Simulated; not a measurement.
The numbers below are computed, except where a source is named.
All-electron atom: Cf+ in [Rn] 5f8 6d0.5 7s0.5 7p2 (fractional occupations, a model configuration).

Code: a radial shooting solver on a logarithmic mesh with Libxc functionals. Model: Dirac Kohn-Sham, LDA (Slater exchange, Perdew-Wang correlation), spin-unpolarised, spherical densities, point nucleus; open shells fill j = l - 1/2 first.

Energy parts (eV):
total: -900482.75
kinetic: 1149922.79
electron-nucleus: -2367019.02
Hartree: 330831.66
exchange-correlation: -14218.18

Orbitals (lengths in bohr, moments of r in powers of bohr; r(max) is where P^2 peaks):
\begin{tabular}{lrrrrr}
orbital & occ. & eigenvalue (eV) & <1/r> & <r^4> & r(max) \\ \hline
1s1/2 & 2 & -135375.8 & 138.9 & 1.383e-07 & 0.007188 \\
2s1/2 & 2 & -25925.20 & 35.60 & 0.00001815 & 0.04391 \\
2p1/2 & 2 & -25042.80 & 35.43 & 0.00001019 & 0.03074 \\
2p3/2 & 4 & -19775.10 & 24.52 & 0.00002159 & 0.04051 \\
3s1/2 & 2 & -6688.515 & 12.83 & 0.0006453 & 0.1245 \\
3p1/2 & 2 & -6288.799 & 12.70 & 0.0005413 & 0.1148 \\
3p3/2 & 4 & -5054.913 & 9.804 & 0.0009335 & 0.1340 \\
3d3/2 & 4 & -4440.488 & 9.711 & 0.0005806 & 0.1025 \\
3d5/2 & 6 & -4200.015 & 9.169 & 0.0006754 & 0.1075 \\
4s1/2 & 2 & -1779.479 & 5.500 & 0.01270 & 0.2762 \\
4p1/2 & 2 & -1596.550 & 5.381 & 0.01273 & 0.2716 \\
4p3/2 & 4 & -1264.393 & 4.383 & 0.02072 & 0.3083 \\
4d3/2 & 4 & -979.1214 & 4.212 & 0.02091 & 0.2950 \\
4d5/2 & 6 & -919.6021 & 4.020 & 0.02380 & 0.3052 \\
4f5/2 & 6 & -543.4335 & 3.778 & 0.02276 & 0.2554 \\
4f7/2 & 8 & -527.1154 & 3.706 & 0.02420 & 0.2598 \\
5s1/2 & 2 & -421.9458 & 2.491 & 0.2102 & 0.5638 \\
5p1/2 & 2 & -347.5071 & 2.376 & 0.2450 & 0.5764 \\
5p3/2 & 4 & -262.3644 & 1.996 & 0.4032 & 0.6501 \\
5d3/2 & 4 & -154.2929 & 1.779 & 0.6273 & 0.6907 \\
5d5/2 & 6 & -141.5941 & 1.703 & 0.7250 & 0.7139 \\
6s1/2 & 2 & -74.2956 & 1.057 & 4.734 & 1.176 \\
6p1/2 & 2 & -51.6103 & 0.9453 & 7.331 & 1.270 \\
6p3/2 & 4 & -37.0950 & 0.7852 & 13.88 & 1.468 \\
5f5/2 & 6 & -24.0319 & 1.217 & 3.984 & 0.8529 \\
5f7/2 & 2 & -22.2122 & 1.185 & 4.517 & 0.8696 \\
7s1/2 & 0.5 & -13.1621 & 0.3985 & 185.0 & 2.830 \\
6d3/2 & 0.5 & -12.6442 & 0.5399 & 70.29 & 1.926 \\
6d5/2 & 0 & -11.6019 & 0.5104 & 86.76 & 2.022 \\
7p1/2 & 2 & -8.6725 & 0.3286 & 392.7 & 3.365 \\
7p3/2 & 0 & -7.0030 & 0.2830 & 679.1 & 3.922 \\
\end{tabular}

The highest occupied level is 7p1/2 at -8.673 eV. The configuration is held as typed, so some empty levels lie below it. The density falls to 0.001 e/bohr^3 at r = 5.13 bohr. Summed over all electrons, <r^2> = 87.88 bohr^2, which gives a Langevin (diamagnetic) susceptibility term of -69.6 x 10^-6 cm^3/mol.

Timing: the calculation behind this took 0.22 s (wall time) on one thread of AMD EPYC 7R43. The host was shared with other jobs.
